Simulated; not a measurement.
Th74+, configuration [Ne] 3s2 3p4 (the NIST ground configuration). All-electron calculation, Dirac Kohn-Sham, PBE, spin-unpolarised, spherical densities, finite nucleus; open shells fill j = l - 1/2 first; Fermi nuclear charge, rms radius 5.7848 fm. Program: a radial shooting solver on a logarithmic mesh with Libxc functionals.

Spin-orbit splittings of the eigenvalues, e(l+1/2) - e(l-1/2), with zeta = 2 splitting/(2l+1) and mean radii in bohr:

\begin{tabular}{lrrrrr}
shell & occ. & splitting (eV) & zeta (eV) & <r> j=l-1/2 & <r> j=l+1/2 \\ \hline
2p & 6 & 3500 & 2333 & 0.04699 & 0.05666 \\
3p & 4 & 939.3 & 626.2 & 0.1329 & 0.1475 \\
3d & 0 & 207.7 & 83.09 & 0.1255 & 0.1299 \\
\end{tabular}

Run time: the run behind this needed 0.05 s of wall time on one thread (processor not recorded).
